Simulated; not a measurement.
Consider the substitution at a C–S bond: `CSC(O)[SiH3]` + `[OH][In]([OH])[Br]` → `C[O][In]([OH])[Br]` + `OC([SiH3])S`.

Gas-phase electronic energies from the program, PBE0-D4/def2-TZVP geometries. CCSD(T)/CBS is the MP2 limit (def2-TZVPP, def2-QZVPP) plus CCSD(T) − MP2 in def2-TZVPP, frozen cores. DFT in def2-TZVPP. B3LYP here is the variant with VWN-RPA as its local correlation; programs differ in this. def2 core potentials past Kr. For Br, In outer-core shells are correlated without core-valence functions, which leaves a few kJ/mol of doubt a bond. Scalar relativity is left out up to krypton. One conformer a species, not always the lowest.

```json
{"level": "PBE-D4", "ΔE (kJ/mol)": "62.9"}
{"level": "B3LYP-D4", "ΔE (kJ/mol)": "58.6"}
{"level": "MP2/def2-TZVPP", "ΔE (kJ/mol)": "68.0"}
{"level": "MP2/CBS(def2)", "ΔE (kJ/mol)": "71.9"}
```

(1) What does CCSD(T)/CBS give? (Estimate.)

Largest T1 diagnostic among the species: 0.015.

## Answers

(1) The program gave: +63.8 kJ/mol. The listed levels differ from it by -0.9, -5.2, 4.2, 8.1 kJ/mol.

In def2-TZVPP, CCSD(T) changes the Hartree–Fock value by +8.5 kJ/mol (the triples alone add +1.4 kJ/mol) and MP2 changes it by +16.6 kJ/mol.

CCSD(T)/CBS has its own doubt, a few kJ/mol and more with outer-core shells, so smaller differences from it don't rank the levels.

Wall times of runs on species here (6 to 13 atoms): PBE-D4/def2-TZVPP single point (4 runs), 2.6 to 4 s each on 2 to 4 threads; PBE0-D4/def2-TZVP vibrational analysis, 3.2 min on 2 threads. They ran on various AMD EPYC and Arm Neoverse processors. The hosts were shared, and the program was a development build.
